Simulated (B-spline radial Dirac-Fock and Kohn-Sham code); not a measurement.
## Auger decay of the L3 hole in Fm

System: neutral fermium, configuration [Rn] 5f10 6d2 7s2 (an excited configuration).

Model: a relativistic independent-particle model: LDA orbitals of the hole state, radiative multipoles to third order, Auger rates from the Coulomb interaction with a continuum orbital, Dirac-Fock energies. Program: a radial atomic solver. Kinetic energies are configuration averages from the vacuum level; the two-hole energies are estimated from single-hole states.

| transition | kinetic energy (eV) | width (meV) | share (%) |
| --- | --- | --- | --- |
| L3-M1M3 | 8136.9 | 161 | 3.2 |
| L3-M2M3 | 8552.0 | 277 | 5.5 |
| L3-M1M5 | 9040.4 | 63.2 | 1.3 |
| L3-M2M5 | 9462.2 | 85.5 | 1.7 |
| L3-M3M3 | 9928.0 | 291 | 5.8 |
| L3-M3M4 | 10580.9 | 333 | 6.6 |
| L3-M3M5 | 10849.2 | 403 | 8.0 |
| L3-M4M4 | 11229.0 | 44.7 | 0.9 |
| L3-M4M5 | 11489.9 | 872 | 17.3 |
| L3-M5M5 | 11755.0 | 533 | 10.6 |
| L3-M2N3 | 12631.9 | 48.9 | 1.0 |
| L3-M3N1 | 13423.5 | 44.0 | 0.9 |
| L3-M3N2 | 13621.3 | 68.2 | 1.4 |
| L3-M3N3 | 14004.4 | 126 | 2.5 |
| L3-M3N4 | 14314.1 | 80.1 | 1.6 |
| L3-M3N5 | 14382.7 | 95.3 | 1.9 |
| L3-M4N3 | 14662.4 | 53.5 | 1.1 |
| L3-M5N3 | 14923.5 | 73.1 | 1.4 |
| L3-M4N5 | 15041.5 | 146 | 2.9 |
| L3-M5N4 | 15233.8 | 177 | 3.5 |
| L3-M5N5 | 15303.5 | 207 | 4.1 |
| L3-M5N6 | 15713.9 | 55.8 | 1.1 |
| L3-M5N7 | 15734.7 | 47.1 | 0.9 |
| L3-M5O5 | 16196.4 | 43.4 | 0.9 |

The listed channels hold 86 % of the non-radiative rate. Summed by principal shells, of 5.05 eV in all: LMM 61.5 %, LMN 27.8 %, LMO 5.9 %, LNN 2.9 %, LNO 1.2 %, LMP 0.5 %.

Values without a named source are computed, but for edge energies of neutral atoms, which are taken from tables.
